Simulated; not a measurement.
Program: an electronic-structure code. Geometries: PBE0-D4/def2-TZVP. ΔE: electronic, gas phase. CBS: MP2 limit from def2 TZ/QZ plus the TZ coupled-cluster correction, frozen cores. This one scheme is used for every species. Functionals use def2-TZVPP. B3LYP here is the variant with VWN-RPA as its local correlation; programs differ in this.

`B[SiH]1CC1=C` + SiH₄ → `C=C1C[SiH]1[SiH3]` + BH₃  (formal exchange of groups at the Si–B bond)

```tsv
level	ΔE (kJ/mol)	difference from CCSD(T)/CBS
PBE-D4	2.6	10.1
r2SCAN-D4	1.1	8.6
B3LYP-D4	-3.5	4.0
ωB97X-V	-9.6	-2.1
B2PLYP	-3.4	4.1
PBE0	-3.2	4.3
B3LYP	0.0	7.5
SCS-MP2/def2-TZVPP	-9.4	-1.9
MP2/CBS(def2)	-9.8	-2.3
CCSD/CBS(def2)	-9.6	-2.1
CCSD(T)/CBS	-7.5	0
```

Largest T1 diagnostic among the species: 0.016.

In def2-TZVPP, CCSD(T) changes the Hartree–Fock value by +9.1 kJ/mol (the triples alone add +2.0 kJ/mol) and MP2 changes it by +6.8 kJ/mol. From PBE to PBE0 (25 % exact exchange), in def2-TZVPP and without D4, ΔE moves by −8.0 kJ/mol. The D4 term adds −3.5 kJ/mol with B3LYP and −2.2 kJ/mol with PBE0; it sums over pairs of atoms, weighted by their polarisabilities, and B3LYP, whose exchange is more repulsive, gets the larger term.

CCSD(T)/CBS has its own doubt, a few kJ/mol and more with outer-core shells, so smaller differences from it don't rank the levels.

Wall times of runs on species here (4 to 13 atoms): PBE-D4/def2-TZVPP single point (4 runs), 0.6 to 2.4 s each; CCSD(T)/def2-TZVPP single point (4 runs), 0.85 s to 1.7 min each. They ran on 2 to 4 threads of Arm Neoverse V2 (where recorded). Some hosts were shared with other jobs. The program was a development build.
